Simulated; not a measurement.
# Nudged elastic band run: Si

Input:

```yaml
crystal:
  lattice:
    - [0.0, 5.43, 5.43]
    - [5.43, 0.0, 5.43]
    - [5.43, 5.43, 0.0]
  atoms:
    - { symbol: Si, position: [0.00134441, -0.00121973, 0.00016599] }
    - { symbol: Si, position: [0.12257773, 0.12803434, 0.12192142] }
    - { symbol: Si, position: [-0.00578639, 0.00209486, 0.50199567] }
    - { symbol: Si, position: [0.12253653, 0.12807249, 0.62780601] }
    - { symbol: Si, position: [0.00078148, 0.50051803, 0.00024369] }
    - { symbol: Si, position: [0.12522882, 0.6251435, 0.12493794] }
    - { symbol: Si, position: [0.00094855, 0.50056534, 0.49864554] }
    - { symbol: Si, position: [0.12236978, 0.62208815, 0.62791812] }
    - { symbol: Si, position: [0.50274584, 0.00253843, -0.00665428] }
    - { symbol: Si, position: [0.62880641, 0.12868044, 0.12138455] }
    - { symbol: Si, position: [0.50277154, 0.00239532, 0.50164543] }
    - { symbol: Si, position: [0.62559112, 0.12510127, 0.62472068] }
    - { symbol: Si, position: [0.4988114, 0.50112529, 0.0003248] }
    - { symbol: Si, position: [0.62819806, 0.6223383, 0.12197651] }
    - { symbol: Si, position: [0.50243046, 0.49372549, 0.50214138] }
    - { symbol: Si, position: [0.62837081, 0.62214523, 0.6279725] }
    - { symbol: Si, position: [0.37575973, 0.87522396, 0.37470566] }
basis:
  ecutwfc: 420.0
kpoints:
  mp_grid: { grid: [2, 2, 2] }
hamiltonian:
  xc: pbe
  pseudopotentials: { kind: paw, paw: { folder: soft_1 } }
scf:
  occupations: { method: gaussian, width: 0.02 }
  lower_state_search: "off"
neb:
  images: 7
  f_tol: 0.05
  initial_path: linear
  max_iterations: 45
  final_atoms:
    - { symbol: Si, position: [-0.00047299, -0.000272, -0.0009469] }
    - { symbol: Si, position: [0.12227404, 0.12232487, 0.12217035] }
    - { symbol: Si, position: [-0.00314087, -0.00315196, 0.50247262] }
    - { symbol: Si, position: [0.12304702, 0.12306571, 0.63037551] }
    - { symbol: Si, position: [-0.00324378, 0.50270166, -0.00321077] }
    - { symbol: Si, position: [0.12280035, 0.63110494, 0.1227531] }
    - { symbol: Si, position: [-0.00304363, 0.50317185, 0.50288091] }
    - { symbol: Si, position: [0.12618492, 0.62454601, 0.62449295] }
    - { symbol: Si, position: [0.50262677, -0.00321996, -0.00317598] }
    - { symbol: Si, position: [0.63088804, 0.12289467, 0.12282904] }
    - { symbol: Si, position: [0.50314002, -0.00306119, 0.50293882] }
    - { symbol: Si, position: [0.62455234, 0.12614973, 0.62451948] }
    - { symbol: Si, position: [0.50295923, 0.50304894, -0.00300783] }
    - { symbol: Si, position: [0.62447114, 0.6244914, 0.12627287] }
    - { symbol: Si, position: [0.5000462, 0.50001337, 0.50012815] }
    - { symbol: Si, position: [0.6246921, 0.62469031, 0.62469582] }
    - { symbol: Si, position: [0.24954885, 1.24973536, 0.24910647] }
  order_check: true
```

Run as:

```bash
$ dft run input.yaml --threads 1 --pin off --max-ram 3072MiB --backend cpu --events-out ev --progress --plain --runs-dir out
```

Output, in part (warnings, iteration lines):

```
NEB end point (image 0): max|allowed force component| = 1.682e-2 eV/Å (the criterion of neb.relax_end_points is 1.000e-2)
NEB end point (image 8): max|allowed force component| = 2.315e-2 eV/Å (the criterion of neb.relax_end_points is 1.000e-2)
NEB iter   1: max|band force component| = 1.549e0 eV/Å  barrier→ = 0.9573 eV  barrier← = 0.9571 eV  Δτ_max = 0.1320 Å  (76 SCF iters)
NEB iter   2: max|band force component| = 7.765e-1 eV/Å  barrier→ = 0.5089 eV  barrier← = 0.5087 eV  Δτ_max = 0.1917 Å  (49 SCF iters)
NEB iter   3: max|band force component| = 1.952e-1 eV/Å  barrier→ = 0.3348 eV  barrier← = 0.3346 eV  CI = image 3  Δτ_max = 0.1090 Å  (46 SCF iters)
NEB iter   4: max|band force component| = 1.753e-1 eV/Å  barrier→ = 0.3128 eV  barrier← = 0.3126 eV  CI = image 4  Δτ_max = 0.1593 Å  (45 SCF iters)
NEB iter   5: max|band force component| = 1.391e-1 eV/Å  barrier→ = 0.3108 eV  barrier← = 0.3106 eV  CI = image 4  Δτ_max = 0.0899 Å  (43 SCF iters)
NEB iter   6: max|band force component| = 1.384e-1 eV/Å  barrier→ = 0.3082 eV  barrier← = 0.3080 eV  CI = image 4  Δτ_max = 0.0964 Å  (42 SCF iters)
NEB iter   7: max|band force component| = 8.578e-2 eV/Å  barrier→ = 0.3073 eV  barrier← = 0.3071 eV  CI = image 4  Δτ_max = 0.0516 Å  (40 SCF iters)
NEB iter   8: max|band force component| = 9.642e-2 eV/Å  barrier→ = 0.3078 eV  barrier← = 0.3076 eV  CI = image 4  Δτ_max = 0.0261 Å  (34 SCF iters)
NEB iter   9: max|band force component| = 2.475e-2 eV/Å  barrier→ = 0.3048 eV  barrier← = 0.3046 eV  CI = image 4  Δτ_max = 0.0000 Å  (329 SCF iters)
```

The forces met the threshold. By the program's own check the climbing image is a first-order saddle point (lowest curvatures found: -0.32 and 0.76 eV/Å²). Limits of this set-up: coarse k mesh, a small cell, in which the defect meets its images.

Final band (atoms are numbered from 1 in the order of the input):

| image | path coordinate (Å) | energy (eV) | Si15–Si17 (Å) | Si6–Si17 (Å) |
| --- | --- | --- | --- | --- |
| 0 | 0.00 | 0.00 | 2.39 | 4.70 |
| 1 | 0.41 | 0.06 | 2.43 | 4.36 |
| 2 | 0.83 | 0.24 | 2.51 | 4.00 |
| 3 | 1.24 | 0.29 | 2.74 | 3.60 |
| 4 | 1.65 | 0.30 | 3.12 | 3.15 |
| 5 | 2.07 | 0.29 | 3.57 | 2.77 |
| 6 | 2.49 | 0.24 | 3.99 | 2.52 |
| 7 | 2.91 | 0.06 | 4.36 | 2.43 |
| 8 | 3.33 | 0.00 | 4.70 | 2.39 |

Run time: 9.4 min on 1 thread of Arm Neoverse V2, on a shared host, peak memory 0.9 GiB.
